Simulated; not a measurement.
Results of a calculation; reference values are marked as such.
All-electron atom: neutral flerovium in [Rn] 5f14 6d8 7s2 7p4 (a chosen configuration; the ground configuration is not known).

Code: a radial shooting solver on a logarithmic mesh with Libxc functionals. Model: non-relativistic Kohn-Sham, PBEsol, spin-polarised, spherical densities, point nucleus; open shells are filled with parallel spins first (spin-orbit coupling, left out, can overturn this in heavy ions); relativity is left out, which matters for an element this heavy.

Energy parts (eV):
| part | energy |
|---|---|
| total | -1161617.69 |
| kinetic | 1161416.44 |
| electron-nucleus | -2750793.52 |
| Hartree | 444360.16 |
| exchange-correlation | -16600.77 |

Orbitals (lengths in bohr, moments of r in powers of bohr; <r^-3> diverges for s and p1/2; r(90%) holds 90 % of the orbital's charge):
orbital  occ.  eigenvalue (eV)      <r^2>   <1/r>  r(90%)  <r^-3>
1s up       1        -156776.5  0.0002343   113.4  0.0235       -
1s down     1        -156776.4  0.0002343   113.4  0.0235       -
2s up       1        -28423.64   0.003542   27.14  0.0841       -
2s down     1        -28423.50   0.003542   27.14  0.0841       -
2p up       3        -27693.62   0.002586   27.20  0.0745   54900
2p down     3        -27693.50   0.002586   27.20  0.0745   54900
3s up       1        -7718.634    0.02067   10.89   0.196       -
3s down     1        -7718.564    0.02067   10.89   0.196       -
3p up       3        -7343.936    0.01867   10.87   0.189   13000
3p down     3        -7343.867    0.01867   10.87   0.189   13000
3d up       5        -6642.576    0.01386   10.85   0.168    2419
3d down     5        -6642.480    0.01386   10.85   0.168    2419
4s up       1        -2212.532    0.08642   5.142   0.393       -
4s down     1        -2212.434    0.08642   5.142   0.393       -
4p up       3        -2026.705    0.08496   5.079   0.392    3714
4p down     3        -2026.601    0.08496   5.079   0.392    3714
4d up       5        -1676.805    0.08030   4.959   0.388   652.6
4d down     5        -1676.685    0.08030   4.959   0.388   652.6
4f up       7        -1182.934    0.06779   4.788   0.367   186.6
4f down     7        -1182.820    0.06779   4.788   0.367   186.6
5s up       1        -563.0833     0.3239   2.557   0.755       -
5s down     1        -562.8789     0.3239   2.557   0.754       -
5p up       3        -480.7860     0.3393   2.477   0.776    1065
5p down     3        -480.5772     0.3392   2.477   0.776    1065
5d up       5        -330.5821     0.3768   2.308   0.828   168.9
5d down     5        -330.3508     0.3765   2.308   0.828   168.9
5f up       7        -136.4518     0.4808   1.993   0.961   37.63
5f down     7        -136.1275     0.4794   1.995   0.960   37.70
6s up       1        -105.9755      1.351   1.188    1.55       -
6s down     1        -104.7286      1.347   1.191    1.54       -
6p up       3         -77.4132      1.557   1.101    1.67   225.3
6p down     3         -76.0808      1.553   1.104    1.67   226.8
6d up       5         -31.0861      2.323  0.8981    2.08   26.15
6d down     3         -29.6273      2.320  0.8995    2.08   26.29
7s up       1         -11.9349      7.869  0.4726    3.81       -
7s down     1         -10.6184      8.034  0.4689    3.86       -
7p up       3          -5.8572      11.49  0.3911    4.66   24.52
7p down     1          -4.6829      12.25  0.3816    4.85   23.12

The highest occupied level is 7p down at -4.683 eV. The electron density at the nucleus is 1.077e+06 e/bohr^3. The spin density at the nucleus is -1.152 e/bohr^3 (1s -0.107, 2s -0.081, 3s -0.133, 4s -0.035, 5s 0.242, 6s -1.720, 7s 0.683). The density falls to 0.001 e/bohr^3 at r = 5.12 bohr. Summed over all electrons, <r^2> = 109.1 bohr^2, which gives a Langevin (diamagnetic) susceptibility term of -86.4 x 10^-6 cm^3/mol. Virial ratio -V/T = 2.00017.

The run behind this took 0.17 s (wall time) on one thread (processor not recorded).
